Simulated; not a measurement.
The same redistribution along the group B, Al, Ga, In.

Calculated with an electronic-structure code (gas phase, PBE0-D4/def2-TZVP geometries, no zero-point term in ΔE). CBS: MP2 limit from def2 TZ/QZ plus the TZ coupled-cluster correction, frozen cores. This one scheme is used for every species. def2 core potentials past Kr. For Ga, Ge, In, Se outer-core shells are correlated without core-valence functions, which leaves a few kJ/mol of doubt a bond. Scalar relativity is left out up to krypton. Each species was taken in one conformer, which may not be the lowest.

(1) Order these by ΔE at CCSD(T)/CBS, lowest first. (An estimate is asked.)
A. `FB(F)F` + `C[Se][Ge]([CH3])([F])[Cl]` → `C[Se]B(F)F` + `[CH3][Ge]([F])([F])[Cl]`
B. `[F][In]([F])[F]` + `C[Se][Ge]([CH3])([F])[Cl]` → `C[Se][In]([F])[F]` + `[CH3][Ge]([F])([F])[Cl]`
C. `[F][Ga]([F])[F]` + `C[Se][Ge]([CH3])([F])[Cl]` → `C[Se][Ga]([F])[F]` + `[CH3][Ge]([F])([F])[Cl]`
D. `[F][Al]([F])[F]` + `C[Se][Ge]([CH3])([F])[Cl]` → `C[Se][Al]([F])[F]` + `[CH3][Ge]([F])([F])[Cl]`

Largest T1 diagnostic: 0.018, for `[F][In]([F])[F]`.

Results:

(1) B (-85.4 kJ/mol), C (-49.2 kJ/mol), D (+56.5 kJ/mol), A (+75.3 kJ/mol).

Wall-clock times of runs on species here: PBE0-D4/def2-TZVP vibrational analysis (8 runs), 5.5 s to 3 min each. They ran on 2 to 4 threads of various Arm Neoverse and Intel Xeon processors (where recorded). Some shared hosts; development build.
